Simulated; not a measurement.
Input (RPA@PBE/def2-QZVPP):

Input:
```yaml
crystal:
  periodic: [false, false, false]
  atoms:
    - {symbol: Se, position_ang: [-0.00000000, -0.00000000, -0.68077172]}
    - {symbol: Cl, position_ang: [0.00000000, 0.00000000, 1.36154344]}
basis:
  gaussian:
    orbitals: def2-QZVPP.json
hamiltonian:
  xc: pbe
total_charge: 1
magnetization: {spin_polarized: false}
correlation: {method: rpa, electrons: outside_noble_gas}
```

From its output:

```
1012 factors; integrals over basis functions are off by at most 5.9e-4 eV
mean field: 0.80 GiB planned
mean field evaluation 1: about -77844.8659 eV, gradient 4.0e1 eV
mean field evaluation 2: about -77844.8661 eV, gradient 4.0e1 eV
mean field evaluation 4: about -77847.5794 eV, gradient 2.2e1 eV
mean field evaluation 8: about -77848.6968 eV, gradient 6.9e0 eV
mean field evaluation 16: about -77848.7800 eV, gradient 2.3e-5 eV
mean field evaluation 32: about -77848.7800 eV, gradient 2.6e-1 eV
mean field evaluation 64: about -77848.7800 eV, gradient 3.7e-4 eV
mean field -77848.78002699 eV, -2860.8898981934 hartree, gradient 1.6e-6 eV, S^2 0.000000; 4 other end points of the search recorded, 0 dependent functions left out; unrestricted orbitals would lower it
unrestricted determinant -77799.51663562 eV, -2859.0795019526 hartree, S^2 1.0324
19 core orbitals not correlated
reference -77796.82899470 eV, -2858.9807329707 hartree; 6, 6 occupied and 134, 134 virtual orbitals, 1012 factors
Unfinished report: …
Error: the energy between an occupied orbital and the lowest state that it is excited into in its spin channel is -0.7987 eV and must be positive: a state without a gap has no random-phase energy
```

The run crashed.
